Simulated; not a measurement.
BeMe(CCH) (C₃H₄Be), relaxed as a singlet with RKS PBE0-D4/def2-TZVP, starting from the GFN2-xTB geometry. Force threshold 0.02 eV/Å.

Start:

```
atom   x (Å)   y (Å)   z (Å)
 Be1  -0.021   0.018   0.012
  C2  -1.387   1.066   0.058
  H3  -1.137   2.125  -0.023
  H4  -1.980   0.995   0.971
  H5  -2.104   0.893  -0.747
  C6   1.294  -0.993  -0.052
  C7   2.251  -1.729  -0.088
  H8   3.084  -2.376  -0.132
```

| step | energy (eV) | largest force component (eV/Å) | SCF passes |
| --- | --- | --- | --- |
| 1 | -3572.4736 | 0.658 | 15 |
| 2 | -3572.5143 | 0.129 | 21 |
| 3 | -3572.5169 | 0.024 | 22 |
| 4 | -3572.5169 | 0.020 | 23 |
| 5 | -3572.5169 | 0.000 | 22 |

Force components are those of the run's own axes.

End:

```
atom    x (Å)    y (Å)    z (Å)
 Be1  -0.0492   0.0380   0.0023
  C2  -1.3746   1.0573   0.0551
  H3  -1.0845   2.1105  -0.0241
  H4  -1.9358   0.9512   0.9898
  H5  -2.0766   0.8583  -0.7619
  C6   1.2522  -0.9630  -0.0501
  C7   2.2118  -1.7012  -0.0886
  H8   3.0568  -2.3512  -0.1226
```

By distances, no bond broke or formed. The bond that changes most is Be1–C2, from 1.72 to 1.67 Å (atoms count from 1).

No frequencies were taken in this run, so the end may be a saddle point.

It took 3.9 s on 4 threads of Arm Neoverse V1 on a shared host.
